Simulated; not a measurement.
Reaction (silylene formation by 1,1-elimination): `C[SiH2][Zn][NH2]` → `C[SiH]` + `[NH2][ZnH]`

Computed with an electronic-structure code on PBE0-D4/def2-TZVP structures; ΔE is electronic, products minus reactants. CCSD(T)/CBS is the MP2 limit (def2-TZVPP, def2-QZVPP) plus CCSD(T) − MP2 in def2-TZVPP, frozen cores. This one scheme is used for every species. DFT in def2-TZVPP. Scalar relativity is left out up to krypton. One conformer a species, not always the lowest.

CCSD(T)/CBS gives +256.8 kJ/mol.

Task: Another level gave +282.5 kJ/mol. Which?
A. LDA (SPW92)/def2-TZVPP
B. PBE-QIDH/def2-TZVPP
C. CCSD(T)/def2-TZVPP
D. BLYP-D4/def2-TZVPP

Result: A. LDA (SPW92) 282.5, PBE-QIDH 271.3, CCSD(T)/def2-TZVPP 247.1, BLYP-D4 240.5 kJ/mol.

Largest T1 diagnostic among the species: 0.016.

In def2-TZVPP, CCSD(T) changes the Hartree–Fock value by +13.7 kJ/mol (the triples alone add +3.9 kJ/mol) and MP2 changes it by +29.9 kJ/mol. From BLYP to BHLYP (50 % exact exchange), in def2-TZVPP and without D4, ΔE moves by +20.5 kJ/mol.

CCSD(T)/CBS has its own doubt, a few kJ/mol, so smaller differences from it don't rank the levels.

Wall-clock times of runs on species here (5 to 11 atoms): BLYP-D4/def2-TZVPP single point (3 runs), 1 to 4.9 s each on 2 to 4 threads; CCSD(T)/def2-QZVPP single point, 3.9 min on 2 threads. The processor was Intel Xeon at 2.5 GHz (where recorded). Some hosts were shared with other jobs. The program was a development build.
